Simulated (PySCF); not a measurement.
Calculation: TPSSh-D3(BJ)/def2-TZVP // TPSS-D3(BJ)/def2-SVP run with PySCF 2.14.0. All species are isolated molecules in the gas phase. One relaxed conformer stands for a flexible species; it need not be the lowest. 

Reference species: [Ti(N(CH3)2)4] (neutral, multiplicity 1).

```json
{
 "mean_distance_from_the_central_atom_to_its_bonded_neighbours": "2.403 Å",
 "LUMO": "-1.01 eV"
}
```

Changed species: [Ti(H)4] (4 of 4 N(CH3)2 replaced by H; the reference has 0 of 4 N(CH3)2 replaced by H).

Q: What does the change do to the mean distance from the central atom to its bonded neighbours and LUMO?

A: the mean distance from the central atom to its bonded neighbours falls by 0.704 Å, to 1.699 Å; the LUMO falls by 2.58 eV, to -3.59 eV.
